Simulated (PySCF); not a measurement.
3-bromo-1,1-difluoropropa-1,2-diene (C₃HBrF₂), SMILES FC(F)=C=CBr. Heavy atoms are numbered as in [F:1][C:2]([F:3])=[C:4]=[CH:5][Br:6]. Hydrogens are named by the atom that carries them.

The structure is a stationary point at B3LYP-D3(BJ)/def2-SVP.

These are PySCF with PBE/def2-TZVP values and carry that method's errors.

ESP charges are fitted to the potential on shells at 1.4 to 2.0 van der Waals radii. Atomic charges (e), one atom of each kind:

```json
[
 {"atom": "F1", "ESP fit": "-0.11", "meta-Löwdin": "-0.20", "IAO": "-0.21", "Löwdin": "0.26", "Mulliken": "…"},
 {"atom": "C2", "ESP fit": "0.34", "meta-Löwdin": "0.50", "IAO": "0.53", "Löwdin": "-0.48", "Mulliken": "0.32"},
 {"atom": "C4", "ESP fit": "-0.11", "meta-Löwdin": "-0.13", "IAO": "-0.13", "Löwdin": "-0.12", "Mulliken": "…"},
 {"atom": "C5 (CH)", "ESP fit": "-0.19", "meta-Löwdin": "-0.12", "IAO": "-0.19", "Löwdin": "-0.39", "Mulliken": "-0.12"},
 {"atom": "Br6", "ESP fit": "-0.02", "meta-Löwdin": "0.00", "IAO": "0.03", "Löwdin": "0.32", "Mulliken": "…"},
 {"atom": "H on C5", "ESP fit": "0.20", "meta-Löwdin": "0.16", "IAO": "0.19", "Löwdin": "0.15", "Mulliken": "0.17"}
]
```

Question: Fill in the missing entries. (The exact figures need the calculation; the answer reports its results.)

Answer: 
- F1, Mulliken: -0.11
- C4, Mulliken: -0.12
- Br6, Mulliken: -0.03

Computed Mayer and Wiberg (Löwdin basis) orders of the bonds:
```json
[
 {"bond": "F1–C2", "Mayer": "1.19", "Wiberg": "1.82"},
 {"bond": "C2–F3", "Mayer": "1.19", "Wiberg": "1.82"},
 {"bond": "C2–C4", "Mayer": "1.79", "Wiberg": "1.93"},
 {"bond": "C4–C5", "Mayer": "1.93", "Wiberg": "2.13"},
 {"bond": "C5–Br6", "Mayer": "1.14", "Wiberg": "1.61"}
]
```
